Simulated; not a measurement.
Rf4+, 100 electrons, occupied as [Rn] 5f14. Calculated with a radial shooting solver on a logarithmic mesh with Libxc functionals: scalar-relativistic Kohn-Sham, r2SCAN, spin-polarised, spherical densities, finite nucleus; meta-GGA in the generalised Kohn-Sham scheme; Fermi nuclear charge, rms radius 5.95 fm (estimated from 0.836 A^(1/3) + 0.57 fm).

Radial electron density D(r) = 4 pi r^2 rho(r):

r (bohr),D(r) (e/bohr)
0.001539,68.32
0.002053,89.25
0.00276,112.9
0.003681,135.1
0.004909,151.7
0.006548,157.7
0.008803,151.1
0.01174,138.7
0.01566,136.9
0.02089,159.9
0.02808,198.8
0.03745,211.4
0.04996,183.3
0.06663,169.8
0.08958,203.2
0.1195,193.7
0.1594,141.1
0.2125,152.3
0.2858,140.6
0.3811,74.07
0.5083,59.13
0.678,53.41
0.9115,32.29
1.216,18.01
1.622,7.713
2.163,1.818
2.908,0.1713
3.878,0.005681

D(r) has 5 maxima, at r = 0.00650, 0.0351, 0.100, 0.240, 0.555 bohr, and minima at 0.0140, 0.0620, 0.173, 0.473 bohr, inside which lie 1.79, 10.61, 30.18, 62.94 electrons.

The run behind this took 0.29 s (wall time) on one thread (processor not recorded).
